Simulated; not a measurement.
Problem. Method: scalar-relativistic Kohn-Sham, LB94 model potential, spin-polarised, spherical densities, finite nucleus; open shells are filled with parallel spins first (spin-orbit coupling, left out, can overturn this in heavy ions); Fermi nuclear charge, rms radius of each element as measured or else 0.836 A^(1/3) + 0.57 fm; computed with a radial shooting solver on a logarithmic mesh with Libxc functionals. Response by self-consistent Sternheimer equations with the Hartree and adiabatic LDA kernel, the relativistic mass of each level held fixed and spin-orbit coupling left out. For heavy and open-shell atoms this level of theory can miss by tens of per cent. Rank Md, Sn, Rf+, Tl3+, Cm3+, Cd, Os+, Al (NIST ground configurations) by static dipole polarisability, largest first.

Solution. Md 76.09, Al 57.23, Sn 49.97, Rf+ 36.58, Cd 34.19, Os+ 23.67, Cm3+ 8.342, Tl3+ 5.243 bohr^3.

Timing: 8 timed runs behind this needed 1.4 to 6.9 s of wall time each (median 4.8 s), on one thread (processor not recorded).
